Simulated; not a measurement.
Reactions of C7H16 (`CCCC(C)CC`).

Isolated molecules relaxed with PBE0-D4/def2-TZVP; ΔE leaves out vibrations. CCSD(T)/CBS adds triple-zeta CCSD(T) − MP2 to the extrapolated MP2 energy (def2 sets, frozen cores). This one scheme is used for every species. Elements past krypton have def2 core potentials. For Sn outer-core shells are correlated without core-valence functions, which leaves a few kJ/mol of doubt a bond. Each species was taken in one conformer, which may not be the lowest.

Task: Order these by ΔE at CCSD(T)/CBS, lowest first. (An estimate is asked.)
A. `CCCC(C)CC` + `C#CCCCC` → `CCCC#CCCCC` + `CCCC`
B. `CCCC(C)CC` + `N[SiH](O)Cl` → `CO[SiH](N)Cl` + `CCCCCC`
C. `CCCC(C)CC` + H₂ → `CCC(C)C` + `CC`
D. `CCCC(C)CC` + `BN` → `BNCC` + `CCCCC`
E. `CCCC(C)CC` + H₂S → `CCC(C)S` + `CCC`
F. `CCCC(C)CC` + `[OH][Sn][SH]` → `C[S][Sn][OH]` + `CCC(C)CC`

Result: C (-14.4 kcal/mol), A (-4.1 kcal/mol), E (+1.1 kcal/mol), F (+4.4 kcal/mol), D (+6.6 kcal/mol), B (+15.6 kcal/mol).

Largest T1 diagnostic: 0.017, for `[OH][Sn][SH]`.

Wall times of runs on species here: PBE0-D4/def2-TZVP vibrational analysis (13 runs), 0.15 s to 4.3 min each. They ran on 2 to 4 threads of various AMD EPYC, Arm Neoverse and Intel Xeon processors (where recorded), plus one NVIDIA H100 GPU for one of the runs. Some shared hosts and GPUs; development build.
